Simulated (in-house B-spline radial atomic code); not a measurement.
Fr. Computed with a B-spline radial atomic code. Model: non-relativistic spherical atom: semilocal Troullier-Martins pseudo-atom, one channel per l, against all electrons, high spin, G0W0 and RPA with empty states to l = 8, local potential for every l without a channel, a model core (radius 0 = none) keeps its share of the functional.

The core holds an angular momentum without a channel of its own, so the local potential lets valence electrons into it.

Without relativity these are model numbers for so heavy an element.

What the tables leave out is listed at the end.

The pseudopotential gives back the lowest level of each angular momentum of its own functional in the configuration it was made in; a second state of the same l is only approximately right. Exact exchange, RPA and GW see the smooth pseudo-orbitals and miss the exchange with the core, for which the functional's share stands in. The column with an uncorrelated core keeps all orbitals and exact exchange, and so separates missing core correlation from pseudisation. Only the three outermost levels and the lowest empty one were computed. RPA here is direct RPA, with no exchange kernel, and its energies carry an (l + 1/2)⁻⁴ tail. A hybrid on a potential with a model core restores only its own semilocal share of the core's exchange.

Command:
```bash
python run_psgw.py task.json out
```
Settings (lengths in bohr, energies in hartree):
```
Z                      87
electrons              87
configuration          [Rn] 7s1
generated_in           [Rn] 7s1
functional             pbe,pbe
core_shells            14
radius_factor          0.8
core_correction        False
ion_configuration      [Xe] 4f14 5d10 6s2 6p6
```

Cost of the run: 100 s on 1 thread of Arm Neoverse N1 (shared host).

Given: made with PBE; model core radius 0 bohr; local radius 1.871 bohr; mean-field start PBE0.

Valence shells of the generating configuration: 6p, 7s.

Channel: s 3.4, p 1.601, d 2.595 (radii in bohr).

Computed: largest level miss in the spin-unpolarised generating configuration 0 eV; valence RPA correlation energy pseudo -0.32583 hartree; all-electron RPA polarisability, core included 243 bohr³; pseudo-atom RPA polarisability 217.05 bohr³; ionisation by mean-field pseudo minus all 0.111 eV; ionisation by RPA all-electron 3.8962 eV; ionisation by RPA pseudo minus all 0.238 eV.

```json
{"level": "7s up", "occupied": "1", "mean-field all-electron (eV)": "-2.4733", "mean-field pseudo minus all (eV)": "-0.08", "G0W0 all-electron (eV)": "-3.8426", "G0W0 uncorrelated core minus all (eV)": "0.053", "G0W0 pseudo minus all (eV)": "-0.182", "exchange self-energy all-electron (eV)": "-4.8108", "exchange self-energy pseudo (eV)": "-4.8956"}
{"level": "7s down (empty)", "occupied": "0", "mean-field all-electron (eV)": "-1.0004", "mean-field pseudo minus all (eV)": "-0.046", "G0W0 all-electron (eV)": "-0.47448", "G0W0 uncorrelated core minus all (eV)": "0.055", "G0W0 pseudo minus all (eV)": "-0.09", "exchange self-energy all-electron (eV)": "-0.87719", "exchange self-energy pseudo (eV)": "-0.7751"}
```

(1) What is the valence RPA correlation energy all-electron orbitals?

(2) What is the ionisation by mean-field all-electron?

Given: mean-field start Hartree-Fock.

Computed: valence RPA correlation energy pseudo -0.26858 hartree; pseudo-atom RPA polarisability 128.48 bohr³; ionisation by mean-field all-electron 3.2022 eV; ionisation by mean-field pseudo minus all 0.422 eV; ionisation by RPA all-electron 3.6726 eV; ionisation by RPA pseudo minus all 0.269 eV.

```
  level  occupied  mean-field all-electron (eV)  mean-field pseudo minus all (eV)  G0W0 all-electron (eV)  G0W0 uncorrelated core minus all (eV)  G0W0 pseudo minus all (eV)  exchange self-energy all-electron (eV)  exchange self-energy pseudo (eV)
  7s up         1                       -3.2157                            -0.465                 -3.7611                                  0.045                       -0.32                                  -4.334                           -5.0956
6p down         1                       -17.082                             1.933                 -17.525                                  0.124                       1.569                                 -19.388                           -12.817
  6p up         1                       -17.117                             1.788                 -17.552                                  0.119                       1.542                                  -19.34                           -12.891
```

(3) What is the valence RPA correlation energy all-electron orbitals?

(4) What is the all-electron RPA polarisability, core included?

Answers

(1) -0.23347 hartree.

(2) 3.5995 eV.

(3) -0.18305 hartree.

(4) 190.17 bohr³.

Among the listed levels the largest G0W0 shift of the pseudo-atom is +1.57 eV, for 6p down on the Hartree-Fock start, while leaving the core uncorrelated moves that level by +0.12 eV. So pseudisation and the lost core exchange, not the missing core correlation, make the error. Not in the tables (levels of low weight, unsolved or above zero; the highest and the empty levels are kept at any weight): on PBE, a start not tabulated, the G0W0 levels 7s up (pseudo minus all -0.08 eV, weights 0.50 and 0.58), 6p down (pseudo minus all +1.31 eV, weights 0.04 and 0.13), 6p up (pseudo minus all +1.66 eV, weights 0.02 and 0.12), 7s down (pseudo minus all -0.17 eV, weights 0.68 and 0.66); on PBE0 the G0W0 levels 6p down (pseudo minus all +1.55 eV, weights 0.56 and 0.05), 6p up (pseudo minus all +0.94 eV, weights 0.49 and 0.41).
